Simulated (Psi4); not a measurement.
C2H3N3, charge -1, doublet, geometry from GFN2-xTB (a state made from the parent by changing its charge; the spin is typed, not shown lowest) (a gas-phase anion, which may not be bound at this level). Base run: HF/d-aug-cc-pVDZ run with Psi4.

Input for Psi4:
```
memory 2 GB

molecule {
-1 2
  C     1.10860021   -0.01508195   -0.12797439
  N     0.44625517    1.13489611   -0.13199815
  C    -0.83601278    0.76774927    0.12797594
  N    -0.93232351   -0.66726295    0.22383552
  N     0.40632925   -1.13732239    0.03728586
  H     2.18355403   -0.05782841   -0.26050758
  H    -1.68976664    1.35226865   -0.19430976
  H    -1.57113837   -1.12261954   -0.44905469
}

set basis d-aug-cc-pvdz
set reference uhf

energy('scf')
print_variables()
```

The base run was repeated with changes; each row names its change, and settings that it needs were set with it.

```csv
change,ΔE vs base (mEh),basis functions,orbitals kept,SCF cycles
base,0.000,199,199,20
s_orthogonalization = partialcholesky,0.000,199,199,20
puream = off,-0.917,214,214,21
s_tolerance = 1e-6 (with s_orthogonalization canonical),0.000,199,199,20
s_orthogonalization = symmetric,0.000,199,199,20
s_tolerance = 1e-5 (with s_orthogonalization canonical),0.066,199,195,20
s_tolerance = 1e-3 (with s_orthogonalization canonical),3.149,199,173,19
s_tolerance = 1e-2 (with s_orthogonalization canonical),14.402,199,150,20
s_tolerance = 1e-4 (with s_orthogonalization canonical),0.754,199,188,21
```

Open shells are given as the SCF converged; they aren't shown to be the lowest states, and a large step between rows can be another state.

A gas-phase anion may not be bound at this level; its values then depend on the basis.
